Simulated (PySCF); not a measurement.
## [Ag(NCH)3]2+: pyramidal angle scan

[Ag(NCH)3]2+ holds Ag(II), d9, at total charge +2. The structure is a model geometry with rigid ligands and bond lengths from ionic radii, not a minimum; coordination trigonal planar, point group D3h, metal–donor distances 2.18 Å.

```
10

Ag    0.000    0.000    0.000
N     2.180    0.000    0.000
C     3.330    0.000    0.000
H     4.410    0.000    0.000
N    -1.090    1.888    0.000
C    -1.665    2.884    0.000
H    -2.205    3.819    0.000
N    -1.090   -1.888    0.000
C    -1.665   -2.884    0.000
H    -2.205   -3.819    0.000
```

Method (PySCF 2.14, density fitting): CASSCF(9,5) with orbitals averaged over all microstates of the shell, strongly contracted NEVPT2 on the averaged canonical orbitals; basis x2c-TZVPall on the metal, x2c-SVPall elsewhere; spin-free X2C; gas phase; spin-orbit coupling by state interaction with the mean-field operator over all roots.

The angle between each bond and z grows from 90° (planar).

```json
{"pyramidal angle": "90.0°", "group": "D3h", "ground": "2E'", "next state (NEVPT2) / cm⁻¹": "2A1' 6458", "orbital energies above the lowest (NEVPT2 fit) / cm⁻¹": "0 0 2174 8632 8632", "μeff(300 K) / μB": "2.77"}
{"pyramidal angle": "95.0°", "group": "C3v", "ground": "2E", "next state (NEVPT2) / cm⁻¹": "2A1 6591", "orbital energies above the lowest (NEVPT2 fit) / cm⁻¹": "0 0 2027 8619 8619", "μeff(300 K) / μB": "2.75"}
{"pyramidal angle": "100.0°", "group": "C3v", "ground": "?", "next state (NEVPT2) / cm⁻¹": "?", "orbital energies above the lowest (NEVPT2 fit) / cm⁻¹": "?", "μeff(300 K) / μB": "?"}
{"pyramidal angle": "105.0°", "group": "C3v", "ground": "2E", "next state (NEVPT2) / cm⁻¹": "2A1 7573", "orbital energies above the lowest (NEVPT2 fit) / cm⁻¹": "0 0 1043 8616 8616", "μeff(300 K) / μB": "2.55"}
{"pyramidal angle": "110.0°", "group": "C3v", "ground": "2E", "next state (NEVPT2) / cm⁻¹": "2A1 8299", "orbital energies above the lowest (NEVPT2 fit) / cm⁻¹": "0 0 432 8731 8731", "μeff(300 K) / μB": "2.39"}
```

Question: Fill in the row at 100.0°.

Answer: ground: 2E; next state (NEVPT2) / cm⁻¹: 2A1 6978; orbital energies above the lowest (NEVPT2 fit) / cm⁻¹: 0 0 1619 8597 8597; μeff(300 K) / μB: 2.67.

The geometry is a model, and the complex may not exist in this form. NEVPT2 lifts 2E'' from 6814 to 8632 cm⁻¹; on the d shell alone such lifts tend to overshoot.

Run times: 5 timed runs behind this (inputs of 10 atoms) needed 10 to 13 s of wall time each (median 10 s), on one thread of Arm Neoverse V1. The hosts were shared with other jobs, which can slow a run.
